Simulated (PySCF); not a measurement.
Constitutional and geometric isomers with formula C3H8Si. Gas-phase values, no solvent. One relaxed conformer stands for each flexible species; it need not be the lowest. Strings in code marks are SMILES.

All values below come from PBE0-D3(BJ)/def2-TZVP (PySCF). 

```json
[
 {"species": "`CC(C)=[SiH2]`", "LUMO (eV)": "-0.95", "HOMO–LUMO gap (eV)": "4.90", "dipole moment (D)": "0.17"},
 {"species": "`C/C=[SiH]/C`", "LUMO (eV)": "-0.50", "HOMO–LUMO gap (eV)": "5.30", "dipole moment (D)": "1.22"},
 {"species": "`C[C@@H]1C[SiH2]1`", "LUMO (eV)": "–", "HOMO–LUMO gap (eV)": "7.01", "dipole moment (D)": "…"},
 {"species": "`C1[SiH](C1)C`", "LUMO (eV)": "–", "HOMO–LUMO gap (eV)": "7.53", "dipole moment (D)": "…"}
]
```

Q: Fill in the missing entries.

A: 
- `C[C@@H]1C[SiH2]1`, dipole moment (D): 0.24
- `C1[SiH](C1)C`, dipole moment (D): 0.84
